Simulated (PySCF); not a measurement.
Several orderings of computed values.

Each SMILES stands for a single optimised conformer of the isolated species, non-relativistic unless stated; the electronic structure was computed with PySCF and density fitting.

The conformers computed, where there is a choice (atom-mapped SMILES and torsion angles):
- `[F:1]/[CH:2]=[CH:3]/[CH2:4][Cl:5]`: C2–C3–C4–Cl5 -107°
- `[NH2:1][Si:2]([SiH3:3])([SiH3:4])[SiH2:5][PH2:6]`: N1–Si2–Si5–P6 78°, H–N1–Si2–Si3 -171°, H–N1–Si2–Si3 50°, H–P6–Si5–Si2 -36°, H–P6–Si5–Si2 56°
- `[CH3:1][CH2:2][S:3](=[O:4])(=[O:5])[Cl:6]`: C1–C2–S3–O4 -48°
- `[F:1][C:2]([F:3])([F:4])[SiH2:5][CH2:6][SiH2:7][PH2:8]`: F1–C2–Si5–C6 58°, C2–Si5–C6–Si7 -171°, Si5–C6–Si7–P8 -49°, H–P8–Si7–C6 -75°, H–P8–Si7–C6 -168°

Problem. Rank by HOMO energy, lowest first (CAM-B3LYP/def2-SVPD at GFN2-xTB geometries).
A. `C(=C\CCl)/F`
B. `N[Si]([SiH3])([SiH3])[SiH2]P`
C. `F/C(=C/Cl)C`
D. `N#CC1=CC(=O)OC1=O`
E. `Cc1oc(C)pc1`

Solution. D (-11.00 eV), A (-9.23 eV), C (-8.55 eV), B (-7.93 eV), E (-7.41 eV).

Problem. Give the two extremes of that set in hartree.

Solution. `N#CC1=CC(=O)OC1=O`: -0.404 Eh; `Cc1cpc(C)o1`: -0.272 Eh.

Problem. Rank by smallest rotational constant, highest first (GFN2-xTB).
A. `FC1=NC=CP=C1`
B. `Cc1cpc(C)o1`
C. `FC(F)(F)[SiH2]C[SiH2]P`
D. `N[Si]([SiH3])([SiH3])[SiH2]P`
E. `C#C[Si@H]1C/C(=C/F)C1=C`
F. `C(F)(=C(F)C#P)F`
G. `CCS(=O)(=O)Cl`

Solution. G (1.795 GHz), A (1.402 GHz), B (1.324 GHz), F (0.971 GHz), E (0.702 GHz), D (0.564 GHz), C (0.428 GHz).

Problem. By how much do the two ends of that ranking differ?

Solution. By 1.367 GHz, between `CCS(=O)(=O)Cl` and `FC(F)(F)[SiH2]C[SiH2]P`.

Problem. Rank by lowest triplet excitation (Tamm–Dancoff), highest first (TDA CAM-B3LYP/def2-SVPD at GFN2-xTB geometries).
A. `Fc1nccpc1`
B. `FC(F)(F)[SiH2]C[SiH2]P`
C. `Cc1cpc(C)o1`
D. `C#C[Si@H]1C/C(=C/F)C1=C`
E. `C/C(F)=C\Cl`
F. `FC(F)=C(F)C#P`

Solution. B (5.67 eV), E (4.15 eV), A (3.50 eV), C (3.02 eV), D (2.86 eV), F (2.45 eV).

Problem. Rank by electronic spatial extent ⟨r²⟩ about the centre of nuclear charge, highest first (CAM-B3LYP/def2-SVPD at GFN2-xTB geometries).
A. `FC(F)=C(F)C#P`
B. `F/C=C/CCl`
C. `C#C[Si@H]1C/C(=C/F)C1=C`
D. `Cc1cpc(C)o1`
E. `N[Si]([SiH3])([SiH3])[SiH2]P`
F. `C([SiH2]C[SiH2]P)(F)(F)F`
G. `Cl/C=C(/F)C`

Solution. F (2444 bohr²), E (2151 bohr²), C (1618 bohr²), A (991 bohr²), D (908 bohr²), B (730 bohr²), G (599 bohr²).

Problem. Rank by lowest singlet excitation, highest first (TDDFT CAM-B3LYP/def2-SVPD at GFN2-xTB geometries).
A. `F/C=C/CCl`
B. `N#CC1=CC(=O)OC1=O`
C. `FC(F)=C(F)C#P`
D. `N[Si]([SiH3])([SiH3])[SiH2]P`
E. `FC1=NC=CP=C1`
F. `CC1=CP=C(C)O1`
G. `C/C(F)=C\Cl`
H. `FC(F)(F)[SiH2]C[SiH2]P`

Solution. A (6.76 eV), H (6.54 eV), G (6.35 eV), F (5.09 eV), D (4.77 eV), E (4.62 eV), B (3.97 eV), C (3.40 eV).

Problem. By how much do the two ends of that ranking differ?

Solution. By 3.36 eV, between `F/C=C/CCl` and `FC(F)=C(F)C#P`.

Problem. Rank by static isotropic polarisability, lowest first (CAM-B3LYP/def2-SVPD at GFN2-xTB geometries).
A. `N#CC1=CC(=O)OC1=O`
B. `FC1=NC=CP=C1`
C. `F/C(C)=C/Cl`
D. `FC(=C(C#P)F)F`
E. `CC1=CP=C(C)O1`
F. `FC(F)(F)[SiH2]C[SiH2]P`
G. `N[Si]([SiH3])([SiH3])[SiH2]P`

Solution. C (52.1 au), D (67.9 au), A (70.0 au), B (73.9 au), E (85.1 au), F (106.3 au), G (156.0 au).

Problem. By how much do the two ends of that ranking differ?

Solution. By 103.9 au, between `N[Si]([SiH3])([SiH3])[SiH2]P` and `C/C(F)=C\Cl`.

Wall times: TDDFT B3LYP/def2-SVPD (11 atoms), 23 s; TDDFT CAM-B3LYP/def2-SVPD (9 runs, 7 to 18 atoms), 14 s to 4 min each. They ran on one thread of various Arm Neoverse and Intel Xeon processors (where recorded). This isn't a like-for-like benchmark. Some hosts were shared with other jobs, which can slow a run.
